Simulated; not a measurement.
The numbers below are computed, except where a source is named.
Ionisation ladder of berkelium, from Bk LXXXIX to Bk XCVII. Each ion is in the ground configuration listed by NIST, and IE = E(next ion) - E(this ion), with E = 0 for the bare nucleus. Code: a radial shooting solver on a logarithmic mesh with Libxc functionals. Model: Dirac Kohn-Sham, relativistic LDA (MacDonald-Vosko exchange, VWN5 correlation), spin-unpolarised, spherical densities, finite nucleus; open shells fill j = l - 1/2 first; Fermi nuclear charge, rms radius 5.82 fm (estimated from 0.836 A^(1/3) + 0.57 fm).

| species | configuration | E (hartree) | IE, Delta-SCF (eV) | <r> HOMO (bohr) | IE, NIST (eV) | kind | error (eV) |
|---|---|---|---|---|---|---|---|
| Bk LXXXIX | [He] 2s2 2p5 | -19477.5405 | 28826 | 0.0516 | 28800 | theory | +26.2 |
| Bk XC | [He] 2s2 2p4 | -18418.1965 | 29290 | 0.0513 | 29300 | theory | -9.6 |
| Bk XCI | [He] 2s2 2p3 | -17341.7934 | 29756 | 0.0511 | 29800 | theory | -44.4 |
| Bk XCII | [He] 2s2 2p2 | -16248.2939 | 35563 | 0.0406 | 35500 | theory | +63.0 |
| Bk XCIII | [He] 2s2 2p1 | -14941.3786 | 36156 | 0.0404 | 36200 | theory | -44.2 |
| Bk XCIV | [He] 2s2 | -13612.6783 | 36960 | 0.0504 | 37000 | theory | -40.5 |
| Bk XCV | [He] 2s1 | -12254.4415 | 37397 | 0.0502 | 37458 | theory | -61.0 |
| Bk XCVI | [He] | -10880.1410 | 146984 | 0.0126 | 146917 | theory | +67.0 |
| Bk XCVII | 1s1 | -5478.5801 | 149080 | 0.0125 | 149398 | theory | -318.2 |

Reference values: NIST Atomic Spectra Database (exp. = measured, semi-emp. = semi-empirical, theory = theoretical value adopted there). Errors are taken from the NIST values before rounding. The ionisation energy per charge of the ion left behind rises most, in proportion, at Bk XCVI ([He]), from 393.65 to 1531.1 eV. Spin polarisation and multiplet splitting are left out, so open shells lie too high by an amount that depends on their filling.

Beside tabulated values, note that spin-unpolarised runs miss the spin-polarisation part of the exchange energy of open shells.

Run times: 9 timed runs behind this needed 0.01 to 0.04 s of wall time each (median 0.03 s), on one thread (processor not recorded).
